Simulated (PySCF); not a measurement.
This PySCF input asks for the NMR shieldings of SMILES C=C1C[O][Ge@@H]([O]CC)[CH2]1, C6H12GeO2; the geometry comes from GFN2-xTB.

```python
import basis_set_exchange as bse
import numpy as np
from pyscf import gto, dft
from pyscf.prop import nmr

atoms = """
C    -3.636933    0.527072    0.403949
C    -2.338087    0.296115    0.321948
C    -1.383822    0.582977    1.459834
O    -0.093823    0.929870    1.004950
Ge    0.190562    0.466303   -0.701373
O     1.300529   -0.896554   -0.842005
C     2.709775   -0.843296   -0.764594
C     3.197838   -0.454861    0.621860
C    -1.653445   -0.244078   -0.894971
H    -4.084899    0.923384    1.299173
H    -4.305408    0.311233   -0.412287
H    -1.313951   -0.306715    2.100413
H    -1.759351    1.411904    2.067885
H     0.821175    1.686452   -1.354731
H     3.103324   -0.136933   -1.506787
H     3.058332   -1.848646   -1.025376
H     2.833223   -1.167614    1.356723
H     2.809358    0.530123    0.879019
H     4.284302   -0.435121    0.646232
H    -2.176750    0.018498   -1.810305
H    -1.570870   -1.333172   -0.839664
"""
names = dict.fromkeys(["C", "O", "Ge", "H"], "pcSseg-1")
basis = {el: gto.basis.parse(bse.get_basis(n, elements=[el], fmt="nwchem")) for el, n in names.items()}
mol = gto.M(atom=atoms, basis=basis, charge=0, verbose=0)
mf = dft.RKS(mol, xc="PBE0")
mf.grids.level = 2
mf.grids.alignment = dft.numint.BLKSIZE   # the property module wants whole blocks of grid points
mf.conv_tol = 1e-9
mf.kernel()

calc = nmr.RKS(mf)   # GIAO
C = mf.mo_coeff
Co = C[:, mf.mo_occ > 0]
resp = mf.gen_response(singlet=True, hermi=2)
def vind(x):   # induced exchange potential for any number of trial vectors
    d = np.einsum("pi,xij,qj->xpq", C, 2 * x.reshape(-1, C.shape[1], Co.shape[1]), Co, optimize=True)
    return np.einsum("xpq,pi,qj->xij", resp(d - d.transpose(0, 2, 1)), C, Co, optimize=True).ravel()
mo1, _ = nmr.rhf.solve_mo1(calc, with_cphf=vind)
sigma = calc.kernel(mo1)
for i, s in enumerate(sigma):   # ppm
    print("%2d %-2s %9.2f" % (i, mol.atom_pure_symbol(i), np.trace(s) / 3))
```

Question: Give the expected output.

Answer: 
```
 0 C      73.41
 1 C      30.48
 2 C     111.04
 3 O     254.62
 4 Ge   1240.22
 5 O     243.18
 6 C     119.10
 7 C     163.08
 8 C     162.18
 9 H      26.48
10 H      26.43
11 H      26.93
12 H      27.04
13 H      25.64
14 H      27.60
15 H      27.38
16 H      30.07
17 H      30.27
18 H      30.69
19 H      29.59
20 H      29.47
```

These numbers come from an equivalent density-fitted implementation of the same equations, which agrees with the script to about 0.01 ppm for H and up to a few tenths of a ppm for heavy atoms, so last digits may differ.

Relativistic effects, spin–orbit coupling among them, are left out; they matter for Ge and for the light atoms bonded to it.

Size and cost of the density-fitted run: 237 basis functions, 110 s wall time on 1 thread of an Arm Neoverse N1, shared host; peak memory 1.1 GiB.
